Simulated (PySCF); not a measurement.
## Telling isomers of C10H11N apart by NMR

- PBE0/pcSseg-1 with gauge-including orbitals
- GFN2-xTB geometry
- code: PySCF
- a single conformation, relativity neglected, gas phase, one averaged value for each set of equivalent atoms

δ = σ(ref) − σ, references computed at the same level: TMS for 1H (σ = 31.72 ppm), 13C (σ = 186.93 ppm). Where no couplings were computed, multiplicities follow the n + 1 count of equivalent neighbours, and m marks all less simple cases (inequivalent or close neighbours, rings, F or P nearby). Shifts are as computed. Against solution values, carbons near 30 ppm lie about +3 ppm off and those near 130 ppm about +5 ppm. Of 1211 compounds with measured shifts, 218 miss one by over three times the rms of a fit or turn the order of signals round; such compounds aren't used in these exercises.

(1) Tabulate the signals of `Cc1cccc([C@H](C)C#N)c1`, `C=C/C=C/C=C\n1cccc1`, `C1=CCC(n2cccc2)=CC1`, `C=C=C(C)n1cccc1C=C`, `C=CC(=C)Cc1ccccn1`, `Cc1cc2ccccc2n1C` and their relative energies.

(2) What is the quickest way to tell C=C/C=C/C=C\n1cccc1 from Cc1cc2ccccc2n1C?

(3) What is the quickest way to tell C=CC(=C)Cc1ccccn1 from Cc1cc2ccccc2n1C?

(4) What is the quickest way to tell C1=CCC(n2cccc2)=CC1 from Cc1cc2ccccc2n1C?

Answers

(1) 
```json
{"SMILES": "Cc1cccc([C@H](C)C#N)c1", "carbon types": "3×C 5×CH 2×CH3", "δC": "146.2, 145.5, 134.6, 134.0, 133.8, 129.5, 127.6, 33.3, 27.5, 24.2", "δH": "7.83 (s, 1H), 7.55 (m, 1H), 7.46 (m, 1H), 7.16 (d, 1H), 3.43 (q, 1H), 2.60 (s, 3H), 1.53 (d, 3H)", "E rel. (kcal/mol)": "14.8"}
{"SMILES": "C=C/C=C/C=C\\n1cccc1", "carbon types": "9×CH 1×CH2", "δC": "145.7, 142.9, 136.5, 133.2, 125.4, 124.9, 123.6, 117.0", "δH": "7.06 (m, 1H), 6.87 (m, 2H), 6.73 (d, 1H), 6.72 (m, 1H), 6.54 (m, 1H), 6.53 (m, 2H), 5.96 (m, 1H), 5.59 (m, 1H), 5.49 (m, 1H)", "E rel. (kcal/mol)": "52.9"}
{"SMILES": "C1=CCC(n2cccc2)=CC1", "carbon types": "1×C 7×CH 2×CH2", "δC": "139.0, 131.9, 130.6, 119.7, 115.8, 112.2, 31.6, 31.2", "δH": "6.90 (m, 2H), 6.45 (m, 2H), 6.12 (m, 1H), 6.11 (m, 1H), 5.89 (t, 1H), 3.22 (m, 2H), 3.15 (m, 2H)", "E rel. (kcal/mol)": "35.1"}
{"SMILES": "C=C=C(C)n1cccc1C=C", "carbon types": "3×C 4×CH 2×CH2 1×CH3", "δC": "219.6, 136.9, 134.0, 120.6, 117.0, 114.4, 112.8, 110.0, 87.9, 22.2", "δH": "6.89 (m, 1H), 6.88 (m, 1H), 6.61 (m, 1H), 6.56 (m, 1H), 5.77 (m, 1H), 5.51 (s, 2H), 5.21 (m, 1H), 2.31 (s, 3H)", "E rel. (kcal/mol)": "71.3"}
{"SMILES": "C=CC(=C)Cc1ccccn1", "carbon types": "2×C 5×CH 3×CH2", "δC": "167.8, 155.8, 154.6, 144.4, 142.2, 127.9, 127.8, 125.8, 123.8, 48.5", "δH": "8.81 (d, 1H), 7.86 (m, 1H), 7.64 (d, 1H), 7.21 (m, 1H), 6.47 (m, 1H), 6.16 (m, 1H), 5.52 (br s, 1H), 5.40 (m, 1H), 5.30 (br s, 1H), 3.97 (s, 2H)", "E rel. (kcal/mol)": "37.3"}
{"SMILES": "Cc1cc2ccccc2n1C", "carbon types": "3×C 5×CH 2×CH3", "δC": "140.8, 139.7, 133.6, 125.2, 125.1, 124.2, 111.2, 106.3, 29.9, 15.4", "δH": "7.84 (d, 1H), 7.42 (m, 1H), 7.35 (m, 1H), 7.34 (m, 1H), 6.58 (m, 1H), 3.77 (s, 3H), 2.52 (s, 3H)", "E rel. (kcal/mol)": "0.0"}
```

Energies are electronic energies at PBE0/pcSseg-1 on these geometries, without zero-point or thermal terms, each for the one conformer computed, which needn't be the lowest.

(2) Count the carbon signals: 8 against 10. The first has a terminal =CH2 carbon at 125.4 ppm, the second a ring-fusion aromatic carbon (C) at 140.8 ppm. Their most deshielded carbons lie at 145.7 and 140.8 ppm. In the proton spectra the most deshielded non-exchanging signals are 7.06 (m, 1H) and 7.84 (d, 1H).

(3) Both give the same number of carbon signals, but DEPT or the intensities differ. The first has a terminal =CH2 carbon at 127.9 ppm, the second a methyl carbon bonded to N (CH3) at 29.9 ppm. Their most deshielded carbons lie at 167.8 and 140.8 ppm. In the proton spectra the most deshielded non-exchanging signals are 8.81 (d, 1H) and 7.84 (d, 1H).

(4) Count the carbon signals: 8 against 10. The first has an allylic sp3 CH2 at 31.6 ppm, the second a methyl carbon bonded to N (CH3) at 29.9 ppm. Their most deshielded carbons lie at 139.0 and 140.8 ppm. In the proton spectra the most deshielded non-exchanging signals are 6.90 (m, 2H) and 7.84 (d, 1H).

Timing: 6 timed runs behind this (PBE0/pcSseg-1 NMR shielding; inputs of 22 atoms) took 46 s to 2.2 min of wall time each (median 53 s), on one thread of various Arm Neoverse and Intel Xeon processors (where recorded). Some hosts were shared, so the times are rough.
